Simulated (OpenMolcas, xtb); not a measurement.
## CH2ClNSi (SMILES N#C[SiH2]Cl): methods side by side

The species is CH2ClNSi (6 atoms), meant as a singlet with charge 0. As SMILES, `N#C[SiH2]Cl`. The coordinates come from a PBE0-D4/def2-TZVP relaxation.

```xyz
6

N     0.7184   -2.1817    0.8714
C     0.4115   -1.1475    0.4684
Si   -0.0524    0.5213   -0.1672
Cl   -1.8908    0.3884   -1.0283
H     0.9519    0.9125   -1.1739
H    -0.0967    1.4430    0.9832
```

Quantity: the vertical ionisation energy (to the doublet cation), in eV. The values are calculated.

| level | kind | program | value (eV) | CPU time (all runs) |
| --- | --- | --- | --- | --- |
| GFN1-xTB | semi-empirical | xtb | 15.54 | – |
| HF/def2-SVPD | Hartree–Fock | OpenMolcas | 11.67 | 42 s |
| SVWN5/def2-SVPD | LDA | OpenMolcas | 11.51 | 1.9 min |
| BLYP/def2-SVPD | GGA | OpenMolcas | 11.25 | 2.6 min |
| M06-L/def2-SVPD | meta-GGA | OpenMolcas | 11.90 | 3.4 min |
| r2SCAN/def2-SVPD | meta-GGA | OpenMolcas | 11.64 | 3 min |
| M06-2X/def2-SVPD | hybrid meta-GGA | OpenMolcas | 12.25 | 2.3 min |

The values span 11.25 to 15.54 eV. The xTB values lack the empirical shift that such differences need. Times are those of the runs behind each value, whatever else they computed, on shared processors of several kinds: orders of magnitude only.
